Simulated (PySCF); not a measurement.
Ga(Me)3(NH3) (C3H12GaN), SMILES N.[CH3][Ga]([CH3])[CH3] (of its parts, which are bonded in the computed structure), neutral, multiplicity 1. Atoms are numbered in the order given.

```xyz
17

Ga     0.0000     0.0000     0.2179
C     -1.7192     0.9926     0.5029
H     -1.6921     2.0082     0.0717
H     -1.9213     1.1092     1.5814
H     -2.5852     0.4613     0.0717
C      1.7192     0.9926     0.5029
H      1.6921     2.0082     0.0717
H      2.5852     0.4613     0.0717
H      1.9213     1.1092     1.5814
C      0.0000    -1.9852     0.5029
H      0.0000    -2.2185     1.5814
H      0.8931    -2.4695     0.0717
H     -0.8931    -2.4695     0.0717
N      0.0000     0.0000    -1.9874
H      0.8248    -0.4762    -2.3568
H      0.0000     0.9524    -2.3568
H     -0.8248    -0.4762    -2.3568
```
Charge 0, spin multiplicity 1.

Coordinates come from a B3LYP-D3(BJ)/def2-SVP optimisation. The isomer is the one that the SMILES or the coordinates give; other isomers of the formula were not compared.

Computed with PBE0/pcSseg-1 (PySCF).

GIAO shieldings, no solvent; atoms alike by connectivity are averaged. δ = σ(ref) − σ: ¹³C against TMS (σ = 186.3 ppm); ¹H against TMS (σ = 31.56 ppm); ¹⁵N against NH3 (σ = 267.4 ppm), references at their B3LYP-D3(BJ)/def2-TZVP geometries, non-relativistic.

```csv
atoms,nucleus,count,δ (ppm)
"C2, C6, C10",¹³C,3,-5.7
"H15, H16, H17",¹H,3,…
"H3, H4, H5, H7, H8, H9, H11, H12, H13",¹H,9,…
N14,¹⁵N,1,35.1
```

### Question
Some entries are withheld; supply them. (The exact figures need the calculation; the answer reports its results.)

### Answer

- H3, H4, H5, H7, H8, H9, H11, H12, H13, δ (ppm): -0.18
- H15, H16, H17, δ (ppm): 1.60
